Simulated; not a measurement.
Values are calculated unless marked as measured or tabulated.
Question: These are the eigenvalues of the occupied orbitals of an atom or ion with whole-number occupations (eV). Code: a radial shooting solver on a logarithmic mesh with Libxc functionals. Model: scalar-relativistic Kohn-Sham, r2SCAN, spin-polarised, spherical densities, finite nucleus; meta-GGA in the generalised Kohn-Sham scheme; Fermi nuclear charge, rms radius of each element as measured or else 0.836 A^(1/3) + 0.57 fm.

1s down: -151935.3
1s up: -151935.3
2s up: -31103.88
2s down: -31103.79
2p up: -25128.07
2p down: -25127.92
3s up: -9427.233
3s down: -9420.735
3p up: -7797.738
3p down: -7790.508
3d up: -6609.957
3d down: -6604.380
4s up: -3750.987
4s down: -3741.973
4p up: -3202.344
4p down: -3194.357
4d up: -2738.719
4d down: -2730.597
4f up: -2296.274
4f down: -2286.305

Which element is it, and in what charge state? The configuration may be excited. Open shells, if any, are filled with parallel spins first.

Answer: Z = 102, nobelium, charge +45: No45+ in [Kr] 4d10 4f11. The list shows which subshells hold electrons but not how many an open one holds; the 1s level, -5583.5 hartree, gives Z - s = 105.7 by -(Z - s)^2/2, which with screening and relativity narrows Z to a few neighbours, and the depths of the outer levels then fix element, charge and occupations together.

Run time: the calculation behind this took 0.19 s (wall time) on one thread (processor not recorded).
